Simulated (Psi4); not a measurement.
AlClF$_{2}$, singlet, geometry from GFN2-xTB (such geometries of metal compounds can be far from the true shape).

Psi4 was given this input:
```
memory 2 GB

molecule {
0 1
  Al   -0.28553981    0.17607883   -0.15733185
  F    -1.76738816   -0.50280871   -0.36624156
  F    -0.20323799    1.71800017   -0.71956939
  Cl    1.26162664   -0.77798517    0.69515369
}

set basis def2-svp
set freeze_core true

energy('mp4')
print_variables()
```

Problem. Give the MP2 correlation energy at the level MP4/def2-SVP in Psi4.

Solution. -0.5599 Eh

Problem. Estimate the number of basis functions that MP4/def2-SVP returns for this input.

Solution. 64

Problem. Estimate the total energy that MP4/def2-SVP returns for this input.

Solution. -900.7225 Eh

Problem. Estimate the nuclear repulsion energy that MP4/def2-SVP returns for this input.

Solution. 199.5192 Eh
